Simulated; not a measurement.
Reactions of Cl$_{2}$H$_{4}$O$_{2}$Si$_{2}$ (`O[SiH](Cl)O[SiH2]Cl`).

Program: an electronic-structure code. Geometries: PBE0-D4/def2-TZVP. ΔE: electronic, gas phase. CCSD(T)/CBS adds triple-zeta CCSD(T) − MP2 to the extrapolated MP2 energy (def2 sets, frozen cores). DFT in def2-TZVPP. B3LYP here is the variant with VWN-RPA as its local correlation; programs differ in this. For Br, Ga outer-core shells are correlated without core-valence functions, which leaves a few kJ/mol of doubt a bond. Scalar relativity is left out up to krypton. One conformer a species, not always the lowest. Close contacts that the SMILES don't draw, and that count in the energies: Al···Cl 2.46 Å in `Cl[CH2][AlH][Cl]`.

| reaction | B2PLYP (kJ/mol) | PBE-D4 (kJ/mol) | B3LYP-D4 (kJ/mol) |
| --- | --- | --- | --- |
| `O[SiH](Cl)O[SiH2]Cl` + `COCC=O` → `Cl[SiH2]O[SiH2]Cl` + `O=CCOCO` | 164 | 153 | 163 |
| `O[SiH](Cl)O[SiH2]Cl` + `CN([SiH2]F)[SiH](O)O` → `CN([SiH2]F)[SiH2]Cl` + `O[SiH](O)O[SiH](O)Cl` | -13 | -11 | -11 |
| `O[SiH](Cl)O[SiH2]Cl` + `[F][Ga]([F])[Br]` → `O[SiH](F)O[SiH2]Cl` + `[F][Ga]([Cl])[Br]` | -88 | -78 | -87 |
| `O[SiH](Cl)O[SiH2]Cl` + `BN(C)CC` → `BN(CC)[SiH2]Cl` + `CO[SiH](O)Cl` | 98 | 94 | 97 |
| `O[SiH](Cl)O[SiH2]Cl` + `[AlH2][CH2]Cl` → `O[SiH2]O[SiH2]Cl` + `Cl[CH2][AlH][Cl]` | -74 | -70 | -69 |

(1) Give the CCSD(T)/CBS values in the same order. (Estimate.)

Largest T1 diagnostic: 0.014, for `O=CCOCO`.

Results:

(1) Computed: 167, -12, -89, 100, -73 kJ/mol.

Wall-clock times of runs on species here (4 to 15 atoms): PBE-D4/def2-TZVPP single point (16 runs), 1.1 to 12 s each on 2 to 4 threads, plus one NVIDIA H100 GPU for 5 of the runs; PBE0-D4/def2-TZVP vibrational analysis (9 runs), 22 s to 17 min each on 2 to 4 threads. They ran on various AMD EPYC, Arm Neoverse and Intel Xeon processors (where recorded). Some hosts and some GPUs were shared, and the program was a development build.
